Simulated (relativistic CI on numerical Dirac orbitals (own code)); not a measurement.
Forbidden lines of Mc LXV

Calculated at this level of theory: Dirac-Coulomb-Breit CI, orbitals from a KLI potential per configuration, a model potential for QED, unscaled Slater integrals (own radial code, finite nucleus).

CI space (outside the closed core [Ar] 3d10): 4s²4p⁶4d¹⁰4f⁵, 4s²4p⁶4d⁹4f⁶, 4s²4p⁶4d¹⁰4f⁴5s, 4s²4p⁵4d¹⁰4f⁶, 4s²4p⁶4d¹⁰4f³5s², 4s²4p⁶4d¹⁰4f⁴5p, 4s²4p⁶4d¹⁰4f³5s5p, 4s4p⁶4d¹⁰4f⁶, 4s²4p⁶4d¹⁰4f⁴5d, 4s²4p⁶4d¹⁰4f³5s5d, 4s²4p⁶4d¹⁰4f³5p², 4p⁶4d¹⁰4f⁷, 4s²4p⁵4d¹⁰4f⁴5s². Levels of other configurations are missing.

| λ vac (Å) | Lower | Upper | Type | A (s⁻¹) | E lower (eV) | E upper (eV) |
| --- | --- | --- | --- | --- | --- | --- |
| 149.91 | 4s²4p⁶4d¹⁰4f⁵ ⁴G°5/2 [1] | 4s²4p⁶4d¹⁰4f⁵ ⁴D°7/2 [15] | M1 | 3.45e+04 | 0.000 | 82.706 |
| 193.18 | 4s²4p⁶4d¹⁰4f⁵ ⁴G°5/2 [1] | 4s²4p⁶4d¹⁰4f⁵ ²D°5/2 [12] | M1 | 1.02e+05 | 0.000 | 64.180 |
| 223.07 | 4s²4p⁶4d¹⁰4f⁵ ⁴F°3/2 [4] | 4s²4p⁶4d¹⁰4f⁵ ⁴P°3/2 [31] | M1 | 4.31e+05 | 47.027 | 102.608 |
| 232.23 | 4s²4p⁶4d¹⁰4f⁵ ²L°15/2 [5] | 4s²4p⁶4d¹⁰4f⁵ ⁴K°13/2 [34] | M1 | 5.04e+05 | 49.955 | 103.343 |
| 232.50 | 4s²4p⁶4d¹⁰4f⁵ ⁶H°5/2 [3] | 4s²4p⁶4d¹⁰4f⁵ ⁴F°5/2 [25] | M1 | 1.16e+06 | 45.865 | 99.193 |
| 235.50 | 4s²4p⁶4d¹⁰4f⁵ ⁴D°1/2 [6] | 4s²4p⁶4d¹⁰4f⁵ ⁴P°3/2 [31] | M1 | 1.39e+05 | 49.960 | 102.608 |
| 237.67 | 4s²4p⁶4d¹⁰4f⁵ ⁴F°3/2 [4] | 4s²4p⁶4d¹⁰4f⁵ ⁴F°5/2 [25] | M1 | 4.04e+05 | 47.027 | 99.193 |
| 242.05 | 4s²4p⁶4d¹⁰4f⁵ ⁴G°7/2 [2] | 4s²4p⁶4d¹⁰4f⁵ ⁶F°7/2 [19] | M1 | 5.75e+05 | 43.968 | 95.190 |
| 242.44 | 4s²4p⁶4d¹⁰4f⁵ ²H°9/2 [7] | 4s²4p⁶4d¹⁰4f⁵ ²H°11/2 [35] | M1 | 5.21e+04 | 52.265 | 103.405 |
| 244.60 | 4s²4p⁶4d¹⁰4f⁵ ²I°11/2 [8] | 4s²4p⁶4d¹⁰4f⁵ ²K°13/2 [36] | M1 | 3.61e+05 | 53.919 | 104.607 |
| 246.81 | 4s²4p⁶4d¹⁰4f⁵ ⁶H°5/2 [3] | 4s²4p⁶4d¹⁰4f⁵ ⁴F°3/2 [20] | M1 | 1.69e+05 | 45.865 | 96.100 |
| 246.82 | 4s²4p⁶4d¹⁰4f⁵ ⁴G°7/2 [2] | 4s²4p⁶4d¹⁰4f⁵ ⁶F°5/2 [17] | M1 | 9.41e+05 | 43.968 | 94.202 |
| 250.54 | 4s²4p⁶4d¹⁰4f⁵ ²I°11/2 [8] | 4s²4p⁶4d¹⁰4f⁵ ²H°11/2 [35] | M1 | 3.57e+05 | 53.919 | 103.405 |
| 251.36 | 4s²4p⁶4d¹⁰4f⁵ ⁶H°5/2 [3] | 4s²4p⁶4d¹⁰4f⁵ ⁶F°7/2 [19] | M1 | 1.50e+06 | 45.865 | 95.190 |
| 251.50 | 4s²4p⁶4d¹⁰4f⁵ ⁴F°3/2 [4] | 4s²4p⁶4d¹⁰4f⁵ ⁶F°1/2 [22] | M1 | 1.72e+06 | 47.027 | 96.325 |
| 252.43 | 4s²4p⁶4d¹⁰4f⁵ ²I°11/2 [8] | 4s²4p⁶4d¹⁰4f⁵ ⁴H°9/2 [33] | M1 | 2.20e+05 | 53.919 | 103.035 |
| 252.66 | 4s²4p⁶4d¹⁰4f⁵ ⁴F°3/2 [4] | 4s²4p⁶4d¹⁰4f⁵ ⁴F°3/2 [20] | M1 | 6.39e+05 | 47.027 | 96.100 |
| 253.44 | 4s²4p⁶4d¹⁰4f⁵ ²H°9/2 [7] | 4s²4p⁶4d¹⁰4f⁵ ⁴I°9/2 [27] | M1 | 5.13e+05 | 52.265 | 101.186 |
| 255.01 | 4s²4p⁶4d¹⁰4f⁵ ²K°13/2 [9] | 4s²4p⁶4d¹⁰4f⁵ ²H°11/2 [35] | M1 | 6.95e+04 | 54.786 | 103.405 |
| 255.30 | 4s²4p⁶4d¹⁰4f⁵ ²H°9/2 [7] | 4s²4p⁶4d¹⁰4f⁵ ⁴G°7/2 [26] | M1 | 7.87e+05 | 52.265 | 100.828 |
| 255.34 | 4s²4p⁶4d¹⁰4f⁵ ²K°13/2 [9] | 4s²4p⁶4d¹⁰4f⁵ ⁴K°13/2 [34] | M1 | 1.67e+05 | 54.786 | 103.343 |
| 256.50 | 4s²4p⁶4d¹⁰4f⁵ ⁶H°5/2 [3] | 4s²4p⁶4d¹⁰4f⁵ ⁶F°5/2 [17] | M1 | 1.06e+06 | 45.865 | 94.202 |
| 257.50 | 4s²4p⁶4d¹⁰4f⁵ ⁴G°7/2 [2] | 4s²4p⁶4d¹⁰4f⁵ ⁶H°9/2 [16] | M1 | 2.54e+06 | 43.968 | 92.118 |
| 262.82 | 4s²4p⁶4d¹⁰4f⁵ ⁴F°3/2 [4] | 4s²4p⁶4d¹⁰4f⁵ ⁶F°5/2 [17] | M1 | 8.56e+05 | 47.027 | 94.202 |
| 263.19 | 4s²4p⁶4d¹⁰4f⁵ ²L°15/2 [5] | 4s²4p⁶4d¹⁰4f⁵ ⁴M°17/2 [23] | M1 | 9.45e+05 | 49.955 | 97.064 |
| 263.25 | 4s²4p⁶4d¹⁰4f⁵ ²K°13/2 [9] | 4s²4p⁶4d¹⁰4f⁵ ⁴L°15/2 [30] | M1 | 6.22e+05 | 54.786 | 101.884 |
| 263.64 | 4s²4p⁶4d¹⁰4f⁵ ⁴G°5/2 [1] | 4s²4p⁶4d¹⁰4f⁵ ⁴F°3/2 [4] | M1 | 8.11e+05 | 0.000 | 47.027 |
| 267.41 | 4s²4p⁶4d¹⁰4f⁵ ⁴D°1/2 [6] | 4s²4p⁶4d¹⁰4f⁵ ⁶F°1/2 [22] | M1 | 3.04e+05 | 49.960 | 96.325 |
| 268.72 | 4s²4p⁶4d¹⁰4f⁵ ⁴D°1/2 [6] | 4s²4p⁶4d¹⁰4f⁵ ⁴F°3/2 [20] | M1 | 1.10e+06 | 49.960 | 96.100 |
| 270.32 | 4s²4p⁶4d¹⁰4f⁵ ⁴G°5/2 [1] | 4s²4p⁶4d¹⁰4f⁵ ⁶H°5/2 [3] | M1 | 1.33e+06 | 0.000 | 45.865 |
| 275.76 | 4s²4p⁶4d¹⁰4f⁵ ²L°15/2 [5] | 4s²4p⁶4d¹⁰4f⁵ ⁴M°15/2 [18] | M1 | 1.22e+06 | 49.955 | 94.916 |
| 276.71 | 4s²4p⁶4d¹⁰4f⁵ ²G°7/2 [10] | 4s²4p⁶4d¹⁰4f⁵ ⁴H°9/2 [33] | M1 | 4.82e+05 | 58.229 | 103.035 |
| 281.97 | 4s²4p⁶4d¹⁰4f⁵ ²H°9/2 [7] | 4s²4p⁶4d¹⁰4f⁵ ⁶H°11/2 [21] | M1 | 8.34e+05 | 52.265 | 96.236 |
| 281.99 | 4s²4p⁶4d¹⁰4f⁵ ⁴G°5/2 [1] | 4s²4p⁶4d¹⁰4f⁵ ⁴G°7/2 [2] | M1 | 1.56e+06 | 0.000 | 43.968 |
| 286.43 | 4s²4p⁶4d¹⁰4f⁵ ²I°11/2 [8] | 4s²4p⁶4d¹⁰4f⁵ ⁴L°13/2 [24] | M1 | 4.37e+05 | 53.919 | 97.205 |
| 288.63 | 4s²4p⁶4d¹⁰4f⁵ ²G°7/2 [10] | 4s²4p⁶4d¹⁰4f⁵ ⁴I°9/2 [27] | M1 | 1.87e+05 | 58.229 | 101.186 |
| 291.05 | 4s²4p⁶4d¹⁰4f⁵ ²G°7/2 [10] | 4s²4p⁶4d¹⁰4f⁵ ⁴G°7/2 [26] | M1 | 1.62e+05 | 58.229 | 100.828 |
| 292.28 | 4s²4p⁶4d¹⁰4f⁵ ²K°13/2 [9] | 4s²4p⁶4d¹⁰4f⁵ ⁴L°13/2 [24] | M1 | 7.90e+05 | 54.786 | 97.205 |
| 292.99 | 4s²4p⁶4d¹⁰4f⁵ ²I°11/2 [8] | 4s²4p⁶4d¹⁰4f⁵ ⁶H°11/2 [21] | M1 | 5.13e+05 | 53.919 | 96.236 |
| 302.67 | 4s²4p⁶4d¹⁰4f⁵ ²G°7/2 [10] | 4s²4p⁶4d¹⁰4f⁵ ⁴F°5/2 [25] | M1 | 1.83e+05 | 58.229 | 99.193 |
| 308.95 | 4s²4p⁶4d¹⁰4f⁵ ²K°13/2 [9] | 4s²4p⁶4d¹⁰4f⁵ ⁴M°15/2 [18] | M1 | 1.54e+05 | 54.786 | 94.916 |
| 311.10 | 4s²4p⁶4d¹⁰4f⁵ ²H°9/2 [7] | 4s²4p⁶4d¹⁰4f⁵ ⁶H°9/2 [16] | M1 | 1.98e+05 | 52.265 | 92.118 |
| 314.22 | 4s²4p⁶4d¹⁰4f⁵ ²H°9/2 [11] | 4s²4p⁶4d¹⁰4f⁵ ⁴I°9/2 [27] | M1 | 3.46e+05 | 61.728 | 101.186 |
| 335.45 | 4s²4p⁶4d¹⁰4f⁵ ²G°7/2 [10] | 4s²4p⁶4d¹⁰4f⁵ ⁶F°7/2 [19] | M1 | 1.77e+05 | 58.229 | 95.190 |
| 359.30 | 4s²4p⁶4d¹⁰4f⁵ ²H°9/2 [11] | 4s²4p⁶4d¹⁰4f⁵ ⁶H°11/2 [21] | M1 | 5.69e+04 | 61.728 | 96.236 |

Terms are leading LS components. Brackets give the number of a level in order of energy, since labels repeat. The list gives strong lines, with weight on those to low levels, among the lowest 400 of 9793 levels, so that lines to higher ones, which can be the strongest, are missing. Levels whose partners in the same complex of configurations lie outside the list can be far off, and so can their lines. Rates are taken at the computed energies, electric ones in the length gauge.

At this charge energies of transitions that change n are usually good to better than 1 %, and those within a shell (Δn = 0) to a few per cent.

LS names give the leading component of a level, which can be under half, so a name can repeat, a term be missing and a line seem to break the LS rules.

Timing: the run behind this took 8.5 s on one thread (processor not recorded).
